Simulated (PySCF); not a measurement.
One of the candidates below gave these computed data.

All candidates are C4H7NO2.

- 1H NMR: chemical shifts (computed TMS as zero) by class: 9.68 (1 H), 3.35 (3 H), 3.20 (3 H) ppm [GIAO PBE0/pcSseg-1]
- Dipole: 3.07 D [PBE0/def2-SVPD]
- UV, first state: lowest singlet excitation: 3.30 eV (376 nm, f = 0.001) [TDDFT PBE0/def2-SVPD]
- 13C NMR: chemical shifts (computed TMS as zero) by class: 199.5 (1 C), 164.5 (1 C), 37.4 (1 C), 36.2 (1 C) ppm [GIAO PBE0/pcSseg-1]
- NMR, other nuclei: isotropic shieldings of nuclei other than C and H, by class: 146 (1 N), -387 (1 O), -84 (1 O) ppm [GIAO PBE0/pcSseg-1]
- Rotational structure: rotational constants A, B, C: 3.953, 2.481, 1.567 GHz [GFN2-xTB]
- Polarisability: 63.9 au [PBE0/def2-SVPD]
- Triplet: lowest triplet excitation (Tamm–Dancoff): 2.69 eV [TDA PBE0/def2-SVPD]

Gas-phase values; electronic properties from PySCF, density fitting. Levels stand in brackets. Geometry: GFN2-xTB, one conformer, isolated molecule. Each NMR value is the plain mean over a class of atoms that symmetry, rotation or inversion makes alike.

Task: Which candidate is it?
A. `CN(C)C(=O)C=O`
B. `NC(=O)C1COC1`
C. `COCOCC#N`
D. `C=COCC(N)=O`

Result: A. It is `CN(C)C(=O)C=O`. Numbering: `[CH3:1][N:2]([CH3:3])[C:4](=[O:5])[CH:6]=[O:7]`. Its formula, C4H7NO2, gives 2 degrees of unsaturation: 0 rings and 2 π bonds in the structure found. 4 carbons fall into 4 classes; from least to most shielded: aldehyde carbon [C6] (199.5 ppm), amide carbonyl carbon [C4] (164.5 ppm), N-methyl carbon [C3] (37.4 ppm), N-methyl carbon [C1] (36.2 ppm). Hydrogen classes from least to most shielded: 1 H on an aldehyde carbon, C6 (9.68 ppm), 3 H on an N-methyl carbon, C3 (3.35 ppm, a mean of values up to 1.8 ppm apart in this geometry), 3 H on an N-methyl carbon, C1 (3.20 ppm, a mean of values up to 2.5 ppm apart in this geometry). The other shieldings belong to: 146 ppm, amide nitrogen [N2]; -387 ppm, aldehyde oxygen [O7]; -84 ppm, amide oxygen [O5]. The optimised geometry has point group C1 and is an asymmetric top.

The others, at the same levels:
- `COCOCC#N` fails: its computed 13C shifts are 120.5 (1 C), 97.2 (1 C), 57.3 (1 C), 51.3 (1 C) ppm, 1H shifts are 4.96 (2 H), 4.40 (2 H), 3.56 (3 H) ppm and lowest singlet excitation is 7.34 eV (169 nm, f = 0.011) (against 3.30 eV).
- `C=COCC(N)=O` fails: its computed 13C shifts are 168.1 (1 C), 158.1 (1 C), 90.4 (1 C), 68.3 (1 C) ppm, 1H shifts are 6.75 (1 H), 6.22 (1 H), 4.73 (1 H), 4.38 (1 H), 4.24 (1 H), 4.03 (2 H) ppm and lowest singlet excitation is 5.88 eV (211 nm, f = 0.000) (against 3.30 eV).
- `NC(=O)C1COC1` fails: it has 3 carbon classes against 4; its computed 13C shifts are 175.0 (1 C), 77.2 (2 C), 46.6 (1 C) ppm, 1H shifts are 6.15 (1 H), 5.20 (2 H), 4.65 (1 H), 4.60 (2 H), 3.10 (1 H) ppm and rotational constant A is 5.605 GHz (against 3.953 GHz).

Each candidate is one conformer, not necessarily the lowest. Dipoles, sizes and rotational constants follow the conformer. The torsions of the flexible species, by atom-mapped SMILES:
- `[CH3:1][N:2]([CH3:3])[C:4](=[O:5])[CH:6]=[O:7]`: C1–N2–C4–O5 2°, N2–C4–C6–O7 25°
- `[CH3:1][O:2][CH2:3][O:4][CH2:5][C:6]#[N:7]`: C1–O2–C3–O4 -70°, O2–C3–O4–C5 -66°, C3–O4–C5–C6 -73°
- `[CH2:1]=[CH:2][O:3][CH2:4][C:5]([NH2:6])=[O:7]`: C1–C2–O3–C4 0°, C2–O3–C4–C5 180°, O3–C4–C5–N6 0°, H–N6–C5–C4 180°, H–N6–C5–C4 0°
- `[NH2:1][C:2](=[O:3])[CH:4]1[CH2:5][O:6][CH2:7]1`: N1–C2–C4–C5 -48°, H–N1–C2–O3 0°, H–N1–C2–O3 180°

Cost: 8 timed runs behind this (inputs of 14 atoms) took 27 to 67 s of wall time each (median 46 s), on one thread of Arm Neoverse N1 or Intel Xeon at 2.5 GHz (where recorded). For example: PBE0/pcSseg-1 NMR shielding (4 runs), 27 to 46 s each; TDDFT PBE0/def2-SVPD (3 runs), 46 to 67 s each. Each time covers all that its run computed. Some hosts were shared with other jobs.
